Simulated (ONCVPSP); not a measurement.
## An odd input for ONCVPSP 4.0.1 (Br)

Command:

```bash
oncvpsp.x < Br.dat > Br.out
```

Input:

```
# ATOM AND REFERENCE CONFIGURATION
# atsym  z   nc   nv     iexc    psfile
  Br 35.00    5    3  -118130      upf
#
#   n    l    f
    1    0    2.00
    2    0    2.00
    2    1    6.00
    3    0    2.00
    3    1    6.00
    3    2   10.00
    4    0    2.00
    4    1    4.50
#
# PSEUDOPOTENTIAL AND OPTIMIZATION
# lmax
    2
#
#   l,   rc,      ep,       ncon, nbas, qcut
    0    1.40    0.00    1    6    4.00
    1    1.20    0.00    4    7    6.80
    2    0.65    0.00    4    9   22.20
#
# LOCAL POTENTIAL
# lloc, lpopt,  rc(5),   dvloc0
    4    3    0.65    3.00
#
# VANDERBILT-KLEINMAN-BYLANDER PROJECTORs
# l, nproj, debl
    0    2    0.90
    1    3    0.70
    2    2    1.00
#
# MODEL CORE CHARGE
# icmod, fcfact, rcfact
    0    0.00    0.00
#
# LOG DERIVATIVE ANALYSIS
# epsh1, epsh2, depsh
   -4.00    5.00    0.02
#
# OUTPUT GRID
# rlmax, drl
    6.00    0.01
#
# TEST CONFIGURATIONS
# ncnf
    4
# nvcnf
#   n    l    f
    3
    3    2   10.00
    4    0    2.00
    4    1    5.00
#
    3
    3    2   10.00
    4    0    2.00
    4    1    4.00
#
    3
    3    2   10.00
    4    0    2.00
    4    1    3.00
#
    3
    3    2   10.00
    4    0    1.00
    4    1    6.00
#
```

This is an input that runs to its end, with one change: ncon of l = 0 set to 1. The unchanged file is no sound one. Note: ghosts flagged at negative energy: s at -106.2 eV, p at -181.4 eV; GHOST(+) flagged for p at 214.0 eV. A true bound ghost makes a file unfit for plane-wave use.

How does the run end?

The program refuses the input: "test_data: must have 3 <= ncon <= 5, l= 0".

```
ONCVPSP  (Optimized Norm-Conservinng Vanderbilt PSeudopotential)
scalar-relativistic version 4.0.1

test_data: must have 3 <= ncon <= 5, l=   0
ERROR: test_data found   1 ERROR; stopping
```
